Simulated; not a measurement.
Values are calculated unless marked as measured or tabulated.
The arsenic ion As2+, 31 electrons, occupied as [Ar] 3d10 4s2 4p1 (the NIST ground configuration). Code: a radial shooting solver on a logarithmic mesh with Libxc functionals. Model: non-relativistic Kohn-Sham, Tao-Mo meta-GGA, spin-polarised, spherical densities, point nucleus; open shells are filled with parallel spins first; meta-GGA in the generalised Kohn-Sham scheme.

Radial electron density D(r) = 4 pi r^2 rho(r):

r (bohr)  D(r) (e/bohr)   spin D(r)
0.007486          10.63   -0.000133
0.01006           16.22   -0.000153
0.01342           23.15  -0.0000774
0.0179            30.76    0.000292
0.02388           37.24     0.00141
0.03211           40.21     0.00428
0.04282           38.24      0.0102
0.05711           33.90      0.0203
0.07617           33.22      0.0331
0.1024            39.96      0.0409
0.1366            47.03      0.0305
0.1822            43.12     0.00313
0.243             30.23    -0.00538
0.3267            24.65      0.0434
0.4357            29.62      0.0931
0.5812            28.86      0.0499
0.7751            17.90     -0.0103
1.042             7.517       0.118
1.39              3.469       0.422
1.854             2.154       0.591
2.473             1.035       0.410
3.324            0.2556       0.135
4.434           0.02938      0.0199
5.914          0.001279     0.00105

D(r) has 3 maxima, at r = 0.0329, 0.146, 0.495 bohr, and minima at 0.0681, 0.314 bohr, inside which lie 2.08, 11.00 electrons.

Run time: the calculation behind this needed 0.18 s (wall time) on one thread (processor not recorded).
